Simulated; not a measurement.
Input (BHLYP/def2-TZVPD):

Input:
```yaml
crystal:
  periodic: [false, false, false]
  atoms:
    - {symbol: C, position_ang: [-1.15705442, 0.06657306, -0.33124064]}
    - {symbol: F, position_ang: [-1.77104671, -0.89282461, -1.01327354]}
    - {symbol: F, position_ang: [-1.64448892, 0.17430921, 0.89059999]}
    - {symbol: C, position_ang: [0.31696653, 0.10632417, -0.49266213]}
    - {symbol: Cl, position_ang: [1.10543096, -1.31862199, 0.31483041]}
    - {symbol: Cl, position_ang: [0.96583694, 1.63616171, 0.13174369]}
    - {symbol: H, position_ang: [0.56879397, 0.03108005, -1.54428130]}
basis:
  gaussian:
    orbitals: def2-TZVPD
hamiltonian:
  xc: {name: BHLYP}
magnetization: {spin_polarized: true, initial_magnetization: 1}
output: {forces: true}
```

Output:

```
WARN dft: RAYON_NUM_THREADS=4 ignored (pool sized by the plan → 4); use --threads N
Functional definition: BHLYP
integrals: 0.25 GiB planned
1603 factors; their error is unknown
mean field: 2.77 GiB planned
mean field evaluation 1: about -32566.2997 eV, gradient 2.1e1 eV
mean field evaluation 2: about -32566.8161 eV, gradient 2.0e1 eV
mean field evaluation 4: about -32567.8876 eV, gradient 1.0e0 eV
mean field evaluation 8: about -32567.8958 eV, gradient 5.5e-2 eV
mean field evaluation 16: about -32568.0542 eV, gradient 8.5e-4 eV
mean field -32568.05423074 eV, -1196.8539175595 hartree, gradient 3.1e-5 eV, S^2 0.755281; 0 other end points of the search recorded, 0 dependent functions left out
the calculation of the forces begins
reference -32568.05443578 eV, -1196.8539250947 hartree; 33, 32 occupied and 222, 223 virtual orbitals, 1603 factors
Total energy: -32568.05443578 eV, -1196.8539250947 hartree
Atom 0 at    -1.157054     0.066573    -0.331241 Å, force    -0.490354    -0.383815     0.251018 eV/Å
Atom 1 at    -1.771047    -0.892825    -1.013274 Å, force     0.406487     0.571901     0.493860 eV/Å
Atom 2 at    -1.644489     0.174309     0.890600 Å, force     0.316146    -0.140072    -0.775262 eV/Å
Atom 3 at     0.316967     0.106324    -0.492662 Å, force     0.280137    -0.136078     0.119296 eV/Å
Atom 4 at     1.105431    -1.318622     0.314830 Å, force    -0.261996     0.459411    -0.233201 eV/Å
Atom 5 at     0.965837     1.636162     0.131744 Å, force    -0.168500    -0.399232    -0.141055 eV/Å
Atom 6 at     0.568794     0.031080    -1.544281 Å, force    -0.081920     0.027885     0.285345 eV/Å
Dipole moment:     0.074904     0.091894    -0.282943 e Å
```
